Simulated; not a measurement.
C2+, 4 electrons, occupied as 1s1.5 2s2 3d0.5 (fractional occupations, a model configuration). Calculated with a radial shooting solver on a logarithmic mesh with Libxc functionals: scalar-relativistic Kohn-Sham, PBE, spin-polarised, spherical densities, finite nucleus; open shells are filled with parallel spins first; Fermi nuclear charge, rms radius 2.4702 fm.

Local quantities along the radius. ELF = 1/(1 + alpha^2) is the electron localisation function; alpha = (tau - tau_W)/tau_unif compares the Pauli kinetic energy density with that of the uniform gas (summed over spins). tau is taken from the large components.

```
   r/bohr * ELF (the largest magnitude, 1, reaches the edge; | marks zero)
  0.01183 |                                                      *
  0.01492 |                                                      *
  0.01882 |                                                      *
  0.02354 |                                                      *
  0.02969 |                                                      *
  0.03744 |                                                      *
  0.04722 |                                                      *
  0.05907 |                                                      *
   0.0745 |                                                      *
  0.09395 |                                                      *
   0.1185 |                                                      *
   0.1494 |                                                      *
   0.1869 |                                                      *
   0.2357 |                                                      *
   0.2973 |                                                   *
   0.3749 |                         *
   0.4691 |  *
   0.5915 | *
    0.746 |                 *
   0.9408 |                                                   *
    1.177 |                                                     *
    1.484 |                                                *
    1.872 |                  *
    2.361 | *
    2.953 |*
    3.725 |*
    4.697 |*
    5.924 *
    7.411 *
    9.346 *
```

On this mesh the ELF has minima near r = 0.53 bohr, which separate the shells, and maxima near 1.2 (0.98).

Time and hardware: the run behind this took 0.16 s of wall time on one thread (processor not recorded).
